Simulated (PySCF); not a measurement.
Species: C₇H₁₀S.
Numbering: `[CH2:1]=[CH:2][C@@H:3]1[CH2:4][CH2:5][C:6](=[S:7])[CH2:8]1` (hydrogens: H9, H10 on C1; H11 on C2; H12 on C3; H13, H14 on C4; H15, H16 on C5; H17, H18 on C8)

Geometry (PBE0-D3(BJ)/def2-SVP, Å), atoms numbered from 1 in this order:
```xyz
18
C7H10S angstrom
C      2.7141    0.0831   -0.9209
C      1.5961    0.3786   -0.2572
C      0.2106    0.0313   -0.6935
C     -0.7364    1.2363   -0.8246
C     -2.1274    0.6073   -0.8339
C     -2.0125   -0.6295    0.0243
S     -3.2415   -1.5374    0.5657
C     -0.5490   -0.8745    0.2885
H      2.6868   -0.4569   -1.8729
H      3.6978    0.3681   -0.5393
H      1.6681    0.9211    0.6957
H      0.2631   -0.4796   -1.6712
H     -0.5201    1.8467   -1.7129
H     -0.6199    1.8899    0.0573
H     -2.9460    1.2594   -0.4973
H     -2.3994    0.2724   -1.8517
H     -0.3443   -0.5572    1.3290
H     -0.2877   -1.9408    0.2354
```

Linear response at PBE0/def2-SVPD (PySCF, frozen core in the response, non-relativistic). Isolated species at its PBE0-D3(BJ)/def2-SVP geometry (one conformer only).

Static isotropic polarisability: 106.24 au (15.74 Å³), principal values 80.8, 94.2, 143.8 au.

What is the polarisability at 1064 nm and at the sodium D line?

107.53 au at 1064 nm (+1.2 %), 110.69 au at 589.3 nm (+4.2 %). The lowest singlet lies at 495 nm (f = 0.000), near or inside this range; the response is undamped and has a pole at each allowed excitation.

What is the isotropic C6 coefficient between two such molecules, C6 = (3/π)∫α(iω)² dω?

4189 au (Eh·bohr⁶) by a ten-point quadrature over imaginary frequencies, which is 2500 eV·Å⁶ or 242 J·nm⁶/mol.

Which effective excitation energy ω̄ makes London's formula C6 = (3/4)α²ω̄ exact here?

ω̄ = 4·C6/(3α²) = 0.495 Eh = 13.5 eV.

The lowest 6 singlets have (eV, f): 2.51, 0.000; 4.84, 0.004; 5.48, 0.074; 5.60, 0.256; 5.79, 0.027; 6.39, 0.000. What share of the static polarisability do they carry in the sum over states α = Σ f/ω²?

8.57 au, 8.1 % of α; the largest term, 6.04 au, is that of the state at 5.60 eV. Their oscillator strengths add up to 0.36. Higher states carry the rest.

How many electrons N does the Slater–Kirkwood formula C6 = (3/4)·√N·α^(3/2) need to give this C6?

N = (4·C6/3)²/α³ = 26.0; the species has 68 electrons in all.

What three-body coefficient follows from the one-pole estimate C9 = (3/4)·α·C6?

334000 au. This is an estimate from the two numbers above, not a computed integral.

How anisotropic is the static polarisability, by Δα² = ½[(α1 − α2)² + (α2 − α3)² + (α3 − α1)²]?

Δα = 57.5 au, or 0.54 of the isotropic value.

On an Arm Neoverse V1 with one thread, no GPU, shared host, this took 56 s. This is the whole response run at PBE0/def2-SVPD, SCF included.
